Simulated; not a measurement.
Reaction (ligand exchange at a B–N bond): `CN(C)BN` + `N=CO` → `NB/N=C/O` + `CNC`

Gas-phase electronic energies from the program, PBE0-D4/def2-TZVP geometries. CCSD(T)/CBS is the MP2 limit (def2-TZVPP, def2-QZVPP) plus CCSD(T) − MP2 in def2-TZVPP, frozen cores. This one scheme is used for every species. One conformer a species, not always the lowest.

```
   species  CCSD(T)/CBS(def2) energy (Eh)
 `CN(C)BN`                     -215.79289
    `N=CO`                     -169.71775
`NB/N=C/O`                     -250.49513
     `CNC`                     -135.00321
```

(1) Work out ΔE.

Largest T1 diagnostic among the species: 0.015.

Answers

(1) ΔE = (-250.49513) + (-135.00321) − (-215.79289) − (-169.71775) = 0.01230 Eh = +0.33 eV.

The D4 term adds +0.05 eV with B3LYP and +0.03 eV with PBE0; it sums over pairs of atoms, weighted by their polarisabilities, and B3LYP, whose exchange is more repulsive, gets the larger term. In def2-TZVPP, CCSD(T) changes the Hartree–Fock value by +0.14 eV (the triples alone add +0.01 eV) and MP2 changes it by +0.14 eV. Leaving LDA and LC-ωPBE aside and taking each functional with its dispersion term where it has one, the values, not all of them listed here, spread over 0.06 eV, from B97M-V to CAM-B3LYP-D4. LDA lies +0.10 eV from PBE without D4.

B3LYP here is the variant with VWN-RPA as its local correlation; programs differ in this.

Wall-clock times of runs on species here (6 to 10 atoms): LC-wPBE/def2-TZVPP single point (2 runs), 0.9 to 3.3 s each; CCSD(T)/def2-QZVPP single point, 9.2 min. They ran on 2 threads of Arm Neoverse V1 or Arm Neoverse V2. The hosts were shared with other jobs. The program was a development build.
